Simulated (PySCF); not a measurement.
A table of computed properties in which two entries of one column were swapped by mistake.

```csv
no.,species (SMILES),level of the electronic properties,HOMO energy,smallest rotational constant,dipole moment,HOMO–LUMO gap
1,CS[Si@@H]1C=C[SiH2]C(F)=C1,PBE0/pcSseg-1,-6.82 eV,0.638 GHz,2.05 D,5.41 eV
2,CN[Si@@H]1O[SiH2]O[Si@@H](C)O1,PBE0/pcSseg-1,-7.00 eV,0.586 GHz,1.06 D,8.12 eV
3,[SiH3]O[SiH2]N[SiH]1OCCO1,PBE0/pcSseg-1,-7.66 eV,0.935 GHz,0.55 D,7.86 eV
4,C=C(C)[Si@@H](Cl)[C@H](F)[SiH3],PBE0/pcSseg-1,-7.83 eV,0.601 GHz,3.01 D,7.18 eV
5,N#Cc1pcpcp1,CAM-B3LYP/def2-SVPD,-9.06 eV,0.699 GHz,4.84 D,6.61 eV
6,N#C[C@@]1(F)O[C@@H]1C(F)F,PBE0/def2-SVPD,-10.03 eV,0.383 GHz,1.61 D,9.06 eV
```

Geometries and rotational constants: GFN2-xTB. All species are isolated and taken at one optimised geometry, non-relativistic unless stated; the electronic structure was computed with PySCF and density fitting.

The conformers computed, where there is a choice (atom-mapped SMILES and torsion angles):
- `[CH3:1][S:2][Si@@H:3]1[CH:4]=[CH:5][SiH2:6][C:7]([F:8])=[CH:9]1`: C1–S2–Si3–C4 64°
- `[CH2:1]=[C:2]([CH3:3])[Si@@H:4]([Cl:5])[C@H:6]([F:7])[SiH3:8]`: C1–C2–Si4–Cl5 -26°, C2–Si4–C6–F7 166°
- `[N:1]#[C:2][C@@:3]1([F:4])[O:5][C@@H:6]1[CH:7]([F:8])[F:9]`: O5–C6–C7–F8 96°

The conformers of `CN[Si@@H]1O[SiH2]O[Si@@H](C)O1` and `[SiH3]O[SiH2]N[SiH]1OCCO1` aren't listed.

**Question.** Which two entries changed places?

**Answer.** The smallest rotational constant of rows 3 and 6. The true values are 0.383 GHz for `[SiH3]O[SiH2]N[SiH]1OCCO1` (20 atoms, 96 electrons) and 0.935 GHz for `N#C[C@@]1(F)O[C@@H]1C(F)F` (11 atoms, 68 electrons), the smallest and the largest in that column.

**Question.** Restore the column in rising order.

**Answer.** row 3: 0.383 GHz, row 2: 0.586 GHz, row 4: 0.601 GHz, row 1: 0.638 GHz, row 5: 0.699 GHz, row 6: 0.935 GHz.

**Question.** Give the restored column in cm⁻¹.

**Answer.** row 1: 0.0213 cm⁻¹, row 2: 0.0196 cm⁻¹, row 3: 0.0128 cm⁻¹, row 4: 0.0201 cm⁻¹, row 5: 0.0233 cm⁻¹, row 6: 0.0312 cm⁻¹.

Wall-clock times: TDDFT PBE0/def2-SVPD (11 atoms), 42 s; PBE0/pcSseg-1 NMR shielding (4 runs, 18 to 20 atoms), 38 to 92 s each; TDDFT CAM-B3LYP/def2-SVPD (10 atoms), 93 s. They ran on one thread of Arm Neoverse N1 or Arm Neoverse V1 (where recorded). Each time covers all that its run computed. Some hosts were shared with other jobs, which can slow a run.
